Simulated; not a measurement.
Task: The mean radii <r> (bohr) of the occupied orbitals of an atom or ion are listed with their occupations. Calculated with a radial shooting solver on a logarithmic mesh with Libxc functionals: scalar-relativistic Kohn-Sham, PBE, spin-polarised, spherical densities, finite nucleus; Fermi nuclear charge, rms radius of each element as measured or else 0.836 A^(1/3) + 0.57 fm.

| orbital | occ. | <r> |
|---|---|---|
| 1s up | 1 | 0.01240 |
| 1s down | 1 | 0.01240 |
| 2s up | 1 | 0.05199 |
| 2s down | 1 | 0.05199 |
| 2p up | 3 | 0.04935 |
| 2p down | 3 | 0.04935 |
| 3s up | 1 | 0.1343 |
| 3s down | 1 | 0.1343 |
| 3p up | 3 | 0.1400 |
| 3p down | 3 | 0.1400 |
| 3d up | 5 | 0.1278 |
| 3d down | 5 | 0.1278 |
| 4s up | 1 | 0.2889 |
| 4s down | 1 | 0.2889 |
| 4p up | 3 | 0.3139 |
| 4p down | 3 | 0.3139 |
| 4d up | 5 | 0.3245 |
| 4d down | 5 | 0.3244 |
| 4f up | 7 | 0.3153 |
| 4f down | 7 | 0.3152 |
| 5s up | 1 | 0.5883 |
| 5s down | 1 | 0.5867 |
| 5p up | 3 | 0.6635 |
| 5p down | 3 | 0.6611 |
| 5d up | 5 | 0.7592 |
| 5d down | 5 | 0.7554 |
| 6s up | 1 | 1.189 |
| 6s down | 1 | 1.193 |
| 6p up | 2 | 1.373 |
| 5f up | 6 | 0.9617 |

Name the element and its charge. Open shells, if any, are filled with parallel spins first.

Result: Z = 98, californium, charge +10: Cf10+ in [Hg] 5f6 6p2. The 1s radius gives Z: for a bare nucleus <r> = (2 gamma + 1)/(2Z) with gamma = sqrt(1 - (Z/c)^2), 0.01223 bohr for Z = 98, and screening makes it slightly larger (0.01240 here). The occupations add up to 88, and the charge is Z minus that.

Cost: the calculation behind this took 0.32 s of wall time on one thread (processor not recorded).
